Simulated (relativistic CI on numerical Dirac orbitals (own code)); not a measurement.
## What each ingredient does to the levels of Cn43+

Base calculation: Dirac-Coulomb-Breit CI, orbitals from a KLI potential per configuration, a model potential for QED, unscaled Slater integrals.

Configuration list (outside the closed core [Kr] 4d10 4f14): 5s2 5p6 5d, 5s2 5p6 5f, 5s2 5p5 5d2, 5s2 5p6 5g, 5s2 5p5 5d 5f, 5s2 5p6 6s, 5s 5p6 5d2, 5s2 5p5 5d 5g, 5s2 5p6 6p, 5s 5p6 5d 5f, 5s2 5p6 6d, 5s2 5p5 5d 6s, 5s 5p6 5d 5g, 5s2 5p6 6f, 5s2 5p5 5d 6p, 5s2 5p6 7s, 5s2 5p6 6g, 5s2 5p6 7p, 5s 5p6 5f 6s, 5s2 5p5 5d 6d, 5p6 5d3, 5p5 5d4, 5p5 5d3 5f, 5p6 5d 5f2, 5p6 5f3, 5p5 5d2 5f2, 5p6 5f2 5g, 5p5 5d 5f3, 5p6 5f2 6s, 5s 5p6 5f2, 5s 5p5 5f3. Double excitations out of closed p, d and f shells are left out; levels of such configurations are missing from the list, as are those of other unlisted configurations, and high levels can miss mixing partners. These lack a partner that the ground configuration has and come out too high: 5s2 5p5 5d 5g, 5s2 5p5 5d 6s, 5s2 5p5 5d 6p, 5s2 5p5 5d 6d, 5s2 5p6 6p.

Variants: (1) QED terms removed. Shifts of the energy above 5s2 5p6 5d 2D_3/2, in eV, for the lowest level and the first level of each name with at least 55 % of one term (blank where a level changes its place among those of its configuration and J or its character, or is not in the variant):

```tsv
Level	Base	Δ(1)
5s2 5p6 5d 2D_3/2	0.000	0.000
5s2 5p6 5d 2D_5/2	41.951	-0.076
5s2 5p5 5d2 4D°_1/2	165.408	+0.501
5s2 5p5 5d2 4G°_9/2	205.878	+0.432
5s2 5p5 5d2 2H°_11/2	209.789	+0.432
5s2 5p5 5d2 2G°_9/2	216.883	+0.432
5s2 5p5 5d2 2F°_5/2	224.363	+0.361
5s2 5p5 5d2 2P°_1/2	234.340	+0.436
5s2 5p5 5d2 4G°_11/2	247.534	+0.359
5s2 5p6 5f 2F°_5/2	264.610	+0.145
5s2 5p6 5f 2F°_7/2	277.745	+0.141
5s2 5p6 6s 2S_1/2	344.889	-1.104
5s2 5p6 6p 2P°_1/2	401.753	-0.362
5s2 5p5 5d 5f 4G_5/2	409.816	+0.530
5s2 5p5 5d 5f 4D_1/2	420.051	+0.532
5s2 5p5 5d 5f 4I_13/2	433.556	+0.489
```

At this charge energies of transitions that change n are usually good to better than 1 %, and those within a shell (Δn = 0) to a few per cent.

Ionisation energy from the two ground configurations alone: base 1625.28 eV.

LS names give the leading component of a level, which can be under half, so a name can repeat, a term be missing and a line seem to break the LS rules.

Of two timed runs behind this, the shorter took 18 s of wall time and the longer 20 s, on one thread of Intel Xeon Platinum 8259CL (Skylake/Cascade Lake). The hosts were shared with other jobs, which can slow a run.
